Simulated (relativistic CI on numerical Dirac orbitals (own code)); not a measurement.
**Electric-dipole transitions in Lv⁴⁸⁺**

Computed by Dirac-Coulomb-Breit CI, KLI orbitals optimised for each configuration, a model potential for QED, unscaled Slater integrals (own radial code, finite nucleus).

Configurations in the expansion (outside the closed core [Kr] 4d10): 4f¹⁴5s²5p⁶, 4f¹⁴5s²5p⁵5d, 4f¹⁴5s²5p⁵5f, 4f¹⁴5s5p⁶5d, 4f¹⁴5s²5p⁵5g, 4f¹⁴5s5p⁶5f, 4f¹⁴5s²5p⁵6s, 4f¹⁴5s5p⁶5g, 4f¹⁴5s²5p⁵6p, 4f¹⁴5s²5p⁵6d, 4f¹⁴5s5p⁶6s, 4f¹³5s²5p⁶5d, 4f¹⁴5s²5p⁵6f, 4f¹⁴5s5p⁶6p, 4f¹⁴5s²5p⁵7s, 4f¹⁴5p⁶5d², 4f¹⁴5p⁵5d³, 4f¹⁴5p⁵5d²5f, 4f¹⁴5p⁵5d²5g, 4f¹⁴5p⁵5d²6s, 4f¹⁴5p⁶5f², 4f¹⁴5p⁵5d5f², 4f¹⁴5p⁵5f³, 4f¹⁴5p⁵5f²5g, 4f¹⁴5p⁵5f²6s, 4f¹⁴5p⁶5g², 4f¹⁴5p⁵5d5g², 4f¹⁴5p⁵5f5g², 4f¹⁴5p⁵5g³, 4f¹⁴5p⁵5g²6s. Double excitations out of closed p, d and f shells are left out; levels of such configurations are missing from the list, as are those of other unlisted configurations, and high levels can miss mixing partners. These lack a partner that the ground configuration has and come out too high: 4f¹⁴5s²5p⁵6p, 4f¹⁴5s²5p⁵6d, 4f¹³5s²5p⁶5d, 4f¹⁴5s²5p⁵6f, 4f¹⁴5s²5p⁵7s.

| λ vac (Å) | Lower | Upper | A (s⁻¹) | gf | Branching (%) |
| --- | --- | --- | --- | --- | --- |
| 21.397 | 4f¹⁴5s²5p⁶ ¹S0 [1] | 4f¹⁴5s²5p⁵6s ¹P°1 [23] | 8.16e+12 | 1.68e+00 | 100.0 |
| 23.427 | 4f¹⁴5s²5p⁶ ¹S0 [1] | 4f¹⁴5s²5p⁵5d ³D°1 [19] | 1.31e+13 | 3.24e+00 | 100.0 |
| 26.398 | 4f¹⁴5s²5p⁵5g ³H°6 [33] | 4f¹⁴5s5p⁶5g ³G5 [104] | 6.98e+12 | 8.02e+00 | 55.9 |
| 26.408 | 4f¹⁴5s²5p⁵5d ³F°3 [4] | 4f¹⁴5s5p⁶5d ³D2 [27] | 9.07e+12 | 4.74e+00 | 71.4 |
| 26.428 | 4f¹⁴5s²5p⁵5f ³G5 [14] | 4f¹⁴5s5p⁶5f ³F°4 [58] | 6.65e+12 | 6.27e+00 | 52.8 |
| 26.439 | 4f¹⁴5s²5p⁵5f ³G4 [12] | 4f¹⁴5s5p⁶5f ³F°3 [57] | 7.12e+12 | 5.22e+00 | 52.4 |
| 26.445 | 4f¹⁴5s²5p⁵5d ³F°4 [6] | 4f¹⁴5s5p⁶5d ³D3 [28] | 7.10e+12 | 5.21e+00 | 61.2 |
| 43.297 | 4f¹⁴5s²5p⁵5d ³D°2 [5] | 4f¹⁴5s²5p⁵5f ³F3 [13] | 1.74e+12 | 3.42e+00 | 76.0 |
| 43.321 | 4f¹⁴5s²5p⁵5d ³P°1 [3] | 4f¹⁴5s²5p⁵5f ³D2 [11] | 1.28e+12 | 1.80e+00 | 61.8 |
| 43.508 | 4f¹⁴5s²5p⁵5d ³F°3 [4] | 4f¹⁴5s²5p⁵5f ³G4 [12] | 2.13e+12 | 5.44e+00 | 95.8 |
| 48.387 | 4f¹⁴5s²5p⁶ ¹S0 [1] | 4f¹⁴5s²5p⁵5d ¹P°1 [9] | 3.10e+12 | 3.27e+00 | 100.0 |
| 49.567 | 4f¹⁴5s²5p⁵6p ³D2 [25] | 4f¹⁴5s²5p⁵6d ³F°3 [48] | 2.21e+12 | 5.69e+00 | 54.3 |
| 49.884 | 4f¹⁴5s²5p⁵5d ¹D°2 [7] | 4f¹⁴5s²5p⁵5f ¹F3 [15] | 1.30e+12 | 3.39e+00 | 84.6 |
| 49.971 | 4f¹⁴5s²5p⁵5d ³F°4 [6] | 4f¹⁴5s²5p⁵5f ³G5 [14] | 1.57e+12 | 6.45e+00 | 100.0 |
| 50.052 | 4f¹⁴5s²5p⁵5d ³F°3 [21] | 4f¹⁴5s²5p⁵5f ³G4 [45] | 1.55e+12 | 5.24e+00 | 99.8 |
| 50.161 | 4f¹⁴5s²5p⁵5d ³D°3 [8] | 4f¹⁴5s²5p⁵5f ³F4 [16] | 1.42e+12 | 4.82e+00 | 88.5 |
| 51.752 | 4f¹⁴5s²5p⁵5f ³F3 [13] | 4f¹⁴5s²5p⁵5g ³G°4 [34] | 9.61e+11 | 3.47e+00 | 76.9 |
| 51.933 | 4f¹⁴5s²5p⁵5f ³G4 [12] | 4f¹⁴5s²5p⁵5g ³H°5 [31] | 1.20e+12 | 5.35e+00 | 96.5 |
| 54.455 | 4f¹⁴5s²5p⁵5f ³G5 [14] | 4f¹⁴5s²5p⁵5g ³H°6 [33] | 1.09e+12 | 6.29e+00 | 99.9 |
| 54.521 | 4f¹⁴5s²5p⁵5f ³F4 [16] | 4f¹⁴5s²5p⁵5g ³G°5 [37] | 1.03e+12 | 5.07e+00 | 92.5 |

Terms are leading LS components. Brackets give the number of a level in order of energy, since labels repeat. The list gives strong lines, with weight on those to low levels, without lines whose two gauges differ by over a factor of 2.5, among the lowest 400 of 5906 levels, so that lines to higher ones, which can be the strongest, are missing. Levels whose partners in the same complex of configurations lie outside the list can be far off, and so can their lines. Rates are taken at the computed energies, electric ones in the length gauge.

At this charge energies of transitions that change n are usually good to better than 1 %, and those within a shell (Δn = 0) to a few per cent.

Problem. From the table, what is the radiative lifetime of 4f¹⁴5s²5p⁵6s ¹P°1?

Solution. The listed rates from this level add up to about 8.16e+12 s⁻¹, 100 % of its decay; with all channels τ = 1.23e-13 s.

LS names give the leading component of a level, which can be under half, so a name can repeat, a term be missing and a line seem to break the LS rules.

The run behind this took 7.3 s of wall time on one thread of AMD EPYC 7B13 (Zen 3). The host was shared with other jobs, which can slow a run.
